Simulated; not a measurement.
Reactions of F$_{2}$H$_{4}$OSiSn, SMILES `[OH][Sn]([F])([F])[SiH3]`.

Computed with an electronic-structure code on PBE0-D4/def2-TZVP structures; ΔE is electronic, products minus reactants. CCSD(T)/CBS adds triple-zeta CCSD(T) − MP2 to the extrapolated MP2 energy (def2 sets, frozen cores). This one scheme is used for every species. Functionals use def2-TZVPP. def2 core potentials past Kr. For Ge, Sn outer-core shells are correlated without core-valence functions, which leaves a few kJ/mol of doubt a bond. Scalar relativity is left out up to krypton. Each species was taken in one conformer, which may not be the lowest.

```csv
reaction,CCSD(T)/CBS(def2) (kJ/mol)
`[OH][Sn]([F])([F])[SiH3]` + `OC[SiH2]O` → `O[SiH2]C(O)[SiH3]` + `[OH][SnH]([F])[F]`,49
`[OH][Sn]([F])([F])[SiH3]` + `C#CCO` → `C#CC[SiH3]` + `[OH][Sn]([OH])([F])[F]`,-66
`[OH][Sn]([F])([F])[SiH3]` + `[OH][GeH2][OH]` → `[OH][GeH2][O][SiH3]` + `[OH][SnH]([F])[F]`,-60
`[OH][Sn]([F])([F])[SiH3]` + `CC=C=N` → `CC([SiH3])=C=N` + `[OH][SnH]([F])[F]`,26
`[OH][Sn]([F])([F])[SiH3]` + `OP[SiH3]` → `OP([SiH3])[SiH3]` + `[OH][SnH]([F])[F]`,26
`[OH][Sn]([F])([F])[SiH3]` + `O[SiH](F)F` → `F[SiH](F)O[SiH3]` + `[OH][SnH]([F])[F]`,?
`[OH][Sn]([F])([F])[SiH3]` + `OCS` → `[SiH3]OCS` + `[OH][SnH]([F])[F]`,?
```

Q: Fill in the missing values. (Best estimate.)

A: The calculation gave: `[OH][Sn]([F])([F])[SiH3]` + `O[SiH](F)F` → `F[SiH](F)O[SiH3]` + `[OH][SnH]([F])[F]`: -58.8 kJ/mol; `[OH][Sn]([F])([F])[SiH3]` + `OCS` → `[SiH3]OCS` + `[OH][SnH]([F])[F]`: -42.8 kJ/mol.

Largest T1 diagnostic: 0.015, for `[OH][Sn]([OH])([F])[F]`.

Wall times of runs on species here (6 to 13 atoms): PBE0-D4/def2-TZVPP single point (17 runs), 0.8 to 5.5 s each; PBE0-D4/def2-TZVP relaxation (17 runs), 11 to 75 s each; CCSD(T)/def2-TZVPP single point (17 runs), 12 s to 7.6 min each; PBE0-D4/def2-TZVP vibrational analysis (14 runs), 27 s to 4.3 min each. They ran on 2 to 4 threads of various AMD EPYC, Arm Neoverse and Intel Xeon processors (where recorded). Some hosts were shared, so the times are rough. The program was a development build.
